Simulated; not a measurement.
Start from `O[SiH]1C[Se]1` and change one atom or group to get `O[Si]1(F)C[Se]1`.

PBE0-D4/def2-TZVP geometries, multiplicity 1. Each molecule was computed in one conformer, which needn't be the lowest.

Scalar relativity is left out up to krypton.

```csv
property,`O[SiH]1C[Se]1`
size of the dipole moment (PBE/def2-TZVPP) / D,1.77
HOMO energy (ωB97M-V/def2-TZVPP) / eV,-8.74
HOMO–LUMO gap (ωB97M-V/def2-TZVPP) / eV,10.25
LUMO energy (B3LYP/def2-TZVPP) / eV,-0.57
size of the dipole moment (B3LYP/def2-TZVPP) / D,1.90
HOMO–LUMO gap (PBE/def2-TZVPP) / eV,4.24
```

Task: Give the same properties after the change, and the shifts. (Best estimate.)

Result: The calculation gave: 
```json
{"property": "size of the dipole moment (PBE/def2-TZVPP) / D", "`O[Si]1(F)C[Se]1`": "1.46", "shift": "-0.31"}
{"property": "HOMO energy (ωB97M-V/def2-TZVPP) / eV", "`O[Si]1(F)C[Se]1`": "-9.01", "shift": "-0.27"}
{"property": "HOMO–LUMO gap (ωB97M-V/def2-TZVPP) / eV", "`O[Si]1(F)C[Se]1`": "10.12", "shift": "-0.13"}
{"property": "LUMO energy (B3LYP/def2-TZVPP) / eV", "`O[Si]1(F)C[Se]1`": "-1.05", "shift": "-0.48"}
{"property": "size of the dipole moment (B3LYP/def2-TZVPP) / D", "`O[Si]1(F)C[Se]1`": "1.50", "shift": "-0.40"}
{"property": "HOMO–LUMO gap (PBE/def2-TZVPP) / eV", "`O[Si]1(F)C[Se]1`": "3.99", "shift": "-0.25"}
```

With PBE0 the HOMO falls by 0.26 eV and the LUMO falls by 0.48 eV, so the gap narrows by about 0.22 eV. PBE moves the HOMO by -0.23 eV and ωB97M-V by -0.27 eV. Dipoles are sizes alone; their direction can turn.

B3LYP here is the variant with VWN-RPA as its local correlation; programs differ in this.

Spin–orbit coupling is left out; it splits and shifts lone-pair levels of the heavy atoms by tenths of an eV.

Positive LUMOs are unbound, so they and the gaps depend on the basis.

Wall-clock times of runs on species here (8 atoms): PBE0-D4/def2-TZVPP single point (2 runs), 2.5 to 3.3 s each; B97M-V/def2-TZVPP single point, 7.5 s; wB97M-V/def2-TZVPP single point (2 runs), 9 to 13 s each; PBE0-D4/def2-TZVP relaxation (2 runs), 25 to 69 s each; PBE0-D4/def2-TZVP vibrational analysis, 93 s. They ran on 4 threads of Arm Neoverse V1. The hosts were shared, so the times are rough. The program was a development build.
